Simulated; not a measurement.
Reactions of `C[SiH2]C[S][AlH2]`.

Computed with an electronic-structure code on PBE0-D4/def2-TZVP structures; ΔE is electronic, products minus reactants. CCSD(T)/CBS adds triple-zeta CCSD(T) − MP2 to the extrapolated MP2 energy (def2 sets, frozen cores). This one scheme is used for every species. DFT in def2-TZVPP. For Ge outer-core shells are correlated without core-valence functions, which leaves a few kJ/mol of doubt a bond. Scalar relativity is left out up to krypton. One conformer a species, not always the lowest.

```
                                                                           reaction  CCSD/CBS(def2) (kJ/mol)  r2SCAN-D4 (kJ/mol)  MP2/CBS(def2) (kJ/mol)  B2PLYP (kJ/mol)  CCSD(T)/CBS(def2) (kJ/mol)
                              `C[SiH2]C[S][AlH2]` + NH₃ → `NC[S][AlH2]` + `C[SiH3]`                       44                  45                      56               36                          48
                           `C[SiH2]C[S][AlH2]` + `SS` → `C[SiH2]CSS` + `[AlH2][SH]`                      -52                 -53                     -51              -55                         -51
                        `C[SiH2]C[S][AlH2]` + `NCSS` → `C[SiH2]CSS` + `NC[S][AlH2]`                      -15                  -8                      -9              -14                         -12
                                `C[SiH2]C[S][AlH2]` + H₂ → `C[S][AlH2]` + `C[SiH3]`                      -57                 -49                     -38              -64                         -49
                        `C[SiH2]C[S][AlH2]` + GeH₄ → `C[SiH2][GeH3]` + `C[S][AlH2]`                      -49                 -49                     -39              -52                         -47
                  `C[SiH2]C[S][AlH2]` + `NC(N)=O` → `C[SiH2]C(N)=O` + `NC[S][AlH2]`                       62                  66                      69               57                          61
          `C[SiH2]C[S][AlH2]` + `F[Si](F)(F)S` → `F[Si](F)(F)[AlH2]` + `C[SiH2]CSS`                      178                 182                     192              173                         179
        `C[SiH2]C[S][AlH2]` + `S[SiH](Cl)Cl` → `C[SiH2]S[SiH](Cl)Cl` + `C[S][AlH2]`                     -104                -106                    -106             -105                        -104
                               `C[SiH2]C[S][AlH2]` + H₂ → `C[SiH2]C` + `[AlH2][SH]`                     -119                -112                    -101             -124                        -111
`C[SiH2]C[S][AlH2]` + `[CH3][GeH2][CH2]S` → `[CH3][GeH2][CH2][AlH2]` + `C[SiH2]CSS`                       52                  43                      55               50                          51
```

Largest T1 diagnostic: 0.015, for `C[SiH2]C(N)=O`.

Wall times of runs on species here (2 to 14 atoms): PBE0-D4/def2-TZVPP single point (21 runs), 0.05 to 6 s each on 2 to 4 threads, plus one NVIDIA H100 GPU for one of the runs; r2SCAN-D4/def2-TZVPP single point (21 runs), 0.2 to 8 s each on 2 to 4 threads, plus one NVIDIA H100 GPU for one of the runs; PBE0-D4/def2-TZVP relaxation (21 runs), 0.15 s to 3.3 min each on 2 to 4 threads, plus one NVIDIA H100 GPU for one of the runs; CCSD(T)/def2-TZVPP single point (21 runs), 0.1 s to 18 min each on 2 to 4 threads, plus one NVIDIA H100 GPU for 2 of the runs; PBE0-D4/def2-TZVP vibrational analysis (16 runs), 0.15 s to 3.1 min each on 2 to 4 threads. They ran on various AMD EPYC, Arm Neoverse and Intel Xeon processors (where recorded). Some hosts and some GPUs were shared with other jobs. The program was a development build.
